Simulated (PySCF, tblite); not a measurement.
Isomers of C6H7O3 (doublet state), one GFN2-xTB conformer each. Single-point energies are computed at B3LYP/pcH-1 (PySCF, gas phase, no added dispersion term), electronic only. GFN2-xTB treats the open shell by occupation alone, and not every SCF solution was tested for stability.

Question: Rank them by B3LYP/pcH-1 energy, lowest first (kcal/mol).
A. `[CH2:1]=[C:2]/[C:3](=[CH:4]/[O:5][CH:6]=[O:7])[O:8][CH3:9]` (doublet state) with C3–C4–O5–C6 180°, C4–O5–C6–O7 0°, C2–C3–O8–C9 0°
B. `[O:1]=[CH:2][O:3][C:4]1[CH2:5][CH2:6][C@@H:7]2[O:8][C@H:9]12` (doublet state) with O1–C2–O3–C4 3°, C2–O3–C4–C5 -172°, O3–C4–C5–C6 155°, C4–C5–C6–C7 20°, C5–C6–C7–O8 51°, C6–C7–O8–C9 -99°
C. `[CH3:1][O:2][C@@H:3]1[O:4][CH:5]=[CH:6][C:7]1[CH:8]=[O:9]` (doublet state) with C1–O2–C3–O4 -76°, C6–C7–C8–O9 173°
D. `[O:1]=[CH:2][O:3][C@@H:4]1[CH2:5][CH2:6][C@H:7]2[O:8][C:9]12` (doublet state) with O1–C2–O3–C4 1°, C2–O3–C4–C5 -128°, O3–C4–C5–C6 -92°, C4–C5–C6–C7 -23°, C5–C6–C7–O8 -48°, C6–C7–O8–C9 98°

Answer: C (0.0), B (16.5), D (25.7), A (28.4).

Neighbours under 5.0 kcal/mol apart (O=CO[C@@H]1CC[C@H]2O[C]12 and C=[C]/C(=C/OC=O)OC) can change places with a better method, another conformer or zero-point energy. GFN2-xTB itself gives, in the same order: 0.1, 0.0, 17.5, 33.4. GFN2-xTB puts O=CO[C]1CC[C@@H]2O[C@H]12 lowest instead; measured from each level's own lowest isomer, the values differ by up to 16.5 kcal/mol (O=CO[C]1CC[C@@H]2O[C@H]12: 0.0 against 16.5).

Question: What happens when harmonic zero-point energies from GFN2-xTB frequencies are added?

Answer: 
```csv
SMILES,ZPE (kcal/mol),electronic (kcal/mol),with ZPE (kcal/mol)
CO[C@@H]1OC=C[C]1C=O,73.7,0.0,0.0
O=CO[C]1CC[C@@H]2O[C@H]12,75.0,16.5,17.8
O=CO[C@@H]1CC[C@H]2O[C]12,75.8,25.7,27.7
C=[C]/C(=C/OC=O)OC,71.4,28.4,26.0
```

The zero-point energies span 4.4 kcal/mol. The lowest isomer stays, but the order above it changes.

Wall time of the runs with 16 atoms in the input: PySCF (4 runs), 73 s to 1.7 min each. They ran on one thread of various Arm Neoverse and Intel Xeon processors. The times give a sense of scale. The hosts were shared with other jobs, which can slow a run.
